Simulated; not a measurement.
Ra2+, configuration [Rn].

Method: Dirac Kohn-Sham, OLYP, spin-unpolarised, spherical densities, finite nucleus; Fermi nuclear charge, rms radius 5.7211 fm; computed with a radial shooting solver on a logarithmic mesh with Libxc functionals.

Energy parts (eV):
total: -681548.57
kinetic: 815444.25
electron-nucleus: -1741073.31
Hartree: 256319.51
exchange-correlation: -12239.02

Orbitals (lengths in bohr, moments of r in powers of bohr; <r^-3> diverges for s and p1/2; r(max) is where P^2 peaks; r(90%) holds 90 % of the orbital's charge):
| orbital | occ. | eigenvalue (eV) | r(90%) | <r^-3> | r(max) |
|---|---|---|---|---|---|
| 1s1/2 | 2 | -103903.9 | 0.0269 | - | 0.008786 |
| 2s1/2 | 2 | -19096.51 | 0.0953 | - | 0.05191 |
| 2p1/2 | 2 | -18402.34 | 0.0829 | - | 0.03743 |
| 2p3/2 | 4 | -15328.17 | 0.0957 | 30080 | 0.04586 |
| 3s1/2 | 2 | -4747.412 | 0.232 | - | 0.1462 |
| 3p1/2 | 2 | -4429.211 | 0.224 | - | 0.1356 |
| 3p3/2 | 4 | -3729.236 | 0.248 | 7320 | 0.1525 |
| 3d3/2 | 4 | -3212.354 | 0.223 | 1297 | 0.1177 |
| 3d5/2 | 6 | -3066.993 | 0.229 | 1023 | 0.1222 |
| 4s1/2 | 2 | -1174.249 | 0.493 | - | 0.3265 |
| 4p1/2 | 2 | -1032.356 | 0.497 | - | 0.3228 |
| 4p3/2 | 4 | -853.9382 | 0.547 | 1881 | 0.3561 |
| 4d3/2 | 4 | -624.2330 | 0.561 | 309.0 | 0.3448 |
| 4d5/2 | 6 | -591.0372 | 0.576 | 237.5 | 0.3546 |
| 4f5/2 | 6 | -289.9919 | 0.601 | 56.52 | 0.3054 |
| 4f7/2 | 8 | -281.7230 | 0.609 | 53.17 | 0.3098 |
| 5s1/2 | 2 | -254.1552 | 1.04 | - | 0.6895 |
| 5p1/2 | 2 | -201.2365 | 1.10 | - | 0.7136 |
| 5p3/2 | 4 | -161.9872 | 1.21 | 411.1 | 0.7862 |
| 5d3/2 | 4 | -84.9501 | 1.43 | 53.06 | 0.8665 |
| 5d5/2 | 6 | -79.3575 | 1.48 | 40.16 | 0.8916 |
| 6s1/2 | 2 | -47.0400 | 2.38 | - | 1.520 |
| 6p1/2 | 2 | -32.9085 | 2.72 | - | 1.684 |
| 6p3/2 | 4 | -27.0633 | 3.07 | 59.54 | 1.883 |

The highest occupied level is 6p3/2 at -27.063 eV. Summed over all electrons, <r^2> = 57.47 bohr^2, which gives a Langevin (diamagnetic) susceptibility term of -45.5 x 10^-6 cm^3/mol. The density falls to 0.001 e/bohr^3 at r = 3.93 bohr.

Time and hardware: the calculation behind this took 0.22 s on one thread (processor not recorded).
